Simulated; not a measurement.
All-electron atom: the thorium ion Th63+ in [Ar] 3d9. All-electron calculation, scalar-relativistic Kohn-Sham, PBE, spin-polarised, spherical densities, point nucleus; open shells are filled with parallel spins first (spin-orbit coupling, left out, can overturn this in heavy ions). Program: a radial shooting solver on a logarithmic mesh with Libxc functionals.

Normalised radial functions P(r) = r R(r), r in bohr:

```
   r/bohr * 3s down, o 3d down (the largest magnitude, 2.95, reaches the edge; | marks zero, & curves that meet)
 0.000891                             o    *
0.0009966                             o    *
 0.001124                             o    *
 0.001267                             o     *
 0.001417                             o     *
 0.001598                             o      *
 0.001802                             o      *
 0.002015                             o       *
 0.002272                             o       *
 0.002562                             o       *
 0.002865                             o        *
  0.00323                             o        *
 0.003642                             o         *
 0.004074                             o         *
 0.004593                             o         *
 0.005179                             o         *
 0.005793                             o         *
 0.006531                             o         *
 0.007364                             o         *
 0.008237                             o        *
 0.009287                             o       *
  0.01047                             o      *
  0.01171                             |o    *
  0.01321                             |o  *
  0.01489                             |o*
  0.01665                             *o
  0.01878                          *  | o
  0.02117                       *     | o
  0.02368                    *        |  o
   0.0267                  *          |   o
   0.0301               *             |    o
  0.03367              *              |     o
  0.03796             *               |       o
   0.0428             *               |         o
  0.04788               *             |           o
  0.05398                  *          |             o
  0.06086                      *      |                o
  0.06808                           * |                  o
  0.07676                             |    *               o
  0.08654                             |           *          o
   0.0968                             |                *       o
   0.1091                             |                     *   o
   0.1231                             |                        o*
   0.1376                             |                       o  *
   0.1552                             |                     o   *
    0.175                             |                  o   *
   0.1957                             |               o  *
   0.2207                             |            o *
   0.2488                             |        o*
   0.2783                             |     o*
   0.3138                             |   &
   0.3538                             | &
   0.3957                             |&
   0.4461                             &
    0.503                             &
   0.5626                             &
   0.6344                             &
   0.7153                             &
      0.8                             &
    0.902                             &
```

3s down: eigenvalue -8864.5 eV, 2 radial nodes at r = 0.0163, 0.0701 bohr, <r> = 0.149 bohr, 90 % of the charge inside 0.218 bohr. 3d down: eigenvalue -7132.1 eV, 0 radial nodes, <r> = 0.137 bohr, 90 % of the charge inside 0.210 bohr.

Run time: the run behind this took 0.17 s (wall time) on one thread (processor not recorded).
